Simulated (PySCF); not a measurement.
Isomers of CH6O2Si. Isolated molecules, 0 K electronic values unless said otherwise. One relaxed conformer stands for each flexible species; it need not be the lowest. Strings in code marks are SMILES.

The numbers are results of ωB97X-D3(BJ)/def2-TZVP // B3LYP-D3(BJ)/def2-TZVP in PySCF, not measurements. Excitations are Tamm–Dancoff values on a coarser integration grid. The basis has no diffuse functions, so Rydberg states are missing or too high.

```tsv
species	T1 excitation (TDA) (eV)	S1 excitation (TDA) (eV)	HOMO–LUMO gap (eV)
`OC[SiH2]O`	6.34	6.73	11.93
`OC(O)[SiH3]` (H–O–C–Si torsion 176°, Si–C–O–H torsion 58°)	7.07	7.48	12.78
`O([SiH3])CO` (H–O–C–O torsion -66°, O–C–O–Si torsion -57°)	7.48	7.83	13.31
`O[SiH](C)O` (O–Si–O–H torsion 118°, O–Si–O–H torsion -51°)	7.83	8.21	13.52
```
